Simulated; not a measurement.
Reactions of BFH6Si2, SMILES `FB[SiH2][SiH3]`.

Isolated molecules relaxed with PBE0-D4/def2-TZVP; ΔE leaves out vibrations. CBS: MP2 limit from def2 TZ/QZ plus the TZ coupled-cluster correction, frozen cores. This one scheme is used for every species. Functionals use def2-TZVPP. Each species was taken in one conformer, which may not be the lowest.

```csv
reaction,MP2/CBS(def2) (kJ/mol),CCSD/CBS(def2) (kJ/mol),r2SCAN-D4 (kJ/mol),CCSD(T)/CBS(def2) (kJ/mol)
`FB[SiH2][SiH3]` + ethanol → `CCOBF` + disilane,-184,-180,-179,-179
`FB[SiH2][SiH3]` + acetic acid → `CC(=O)O[SiH3]` + `FB[SiH3]`,-79,-75,-62,-72
`FB[SiH2][SiH3]` + H₂ → `BF` + disilane,-42,-46,-33,-41
`FB[SiH2][SiH3]` + `O[SiH2]O` → `O[SiH2]O[SiH2][SiH3]` + `BF`,-124,-120,-108,-117
`FB[SiH2][SiH3]` + `C=C[SiH](C)O` → `C=C[SiH](C)O[SiH3]` + `FB[SiH3]`,-106,-104,-90,-100
`FB[SiH2][SiH3]` + `[OH][AlH2]` → `[AlH2][O]B[SiH2][SiH3]` + H–F,-10,-6,-2,-8
`FB[SiH2][SiH3]` + NH₃ → `N[SiH2]BF` + SiH₄,-36,-33,-23,-30
`FB[SiH2][SiH3]` + CH₃OH → `COB[SiH2][SiH3]` + H–F,-21,-14,-11,-18
`FB[SiH2][SiH3]` + HCl → `[SiH3][SiH2]BCl` + H–F,27,37,40,34
`FB[SiH2][SiH3]` + `[CH3][AlH][OH]` → `[CH3][AlH][O][SiH2][SiH3]` + `BF`,-130,-125,-114,-122
```

Largest T1 diagnostic: 0.015, for `[AlH2][O]B[SiH2][SiH3]`.

Wall times of runs on species here: PBE0-D4/def2-TZVP vibrational analysis (22 runs), 0.15 s to 7.6 min each. They ran on 2 to 4 threads of various AMD EPYC and Arm Neoverse processors (where recorded), plus one NVIDIA H100 GPU for one of the runs. Some shared hosts and GPUs; development build.
